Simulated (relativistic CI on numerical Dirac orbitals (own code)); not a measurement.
## What each ingredient does to the levels of Bk I

Base calculation: Dirac-Coulomb-Breit CI, orbitals from a KLI potential per configuration, model QED (radiative potential, 1s self-energy scaled to tabulated hydrogen-like ionisation energies), valence Slater integrals scaled by 0.85, P86 correlation energy added to each configuration.

Configuration list (outside the closed core [Rn]): 5f9 7s2, 5f9 7s 8s, 5f8 7s2 9s, 5f10 7s, 5f7 7s2 8s2, 5f8 7s 8s2, 5f11. The list is cut by size and lacks configurations that can hold low levels.

The lowest level and the first level of each name with at least 55 % of one term (blank where a level has no safe partner in the second run):

```csv
Level,Base (cm⁻¹),Shift (cm⁻¹)
5f9 7s2 6H°_15/2,0.0,0.0
5f9 7s2 6H°_13/2,6511.8,-3.5
5f9 7s2 6F°_1/2,15129.8,-7.5
5f9 7s2 4M°_21/2,18543.2,-14.8
5f9 7s2 4M°_17/2,26401.4,-17.3
5f9 7s 8s 8H°_17/2,26845.0,-39.4
5f9 7s2 4M°_19/2,27289.8,-18.1
5f9 7s 8s 6H°_15/2,27658.5,-65.1
5f9 7s2 4P°_1/2,27987.9,-14.3
```

For a near-neutral ion this model can misplace configurations by up to about 10,000 cm⁻¹ (more where the count of f electrons changes) and terms by 10 to 25 % of their spread. Rates follow the energies as ν³ (E1, M1) or ν⁵ (E2), so they and the lifetimes can be off by large factors. The fine structure of a lone outer electron comes out too small, for d and f at times inverted, and misplaced configurations move strength between like terms.

(1) One thing was changed in a second run, which moved the levels as shown. Which?
A. Slater integrals left unscaled
B. no correlation estimate
C. QED terms removed
D. Breit term removed
E. configuration mixing switched off

Results:

(1) E. Configuration mixing switched off. Without mixing, levels that were pushed by configurations of the same parity and J return to their single-configuration places.

LS names give the leading component of a level, which can be under half, so a name can repeat, a term be missing and a line seem to break the LS rules.

Run times: of two timed runs behind this, the shorter needed 2.8 s of wall time and the longer 2.9 s, on one thread (processor not recorded).
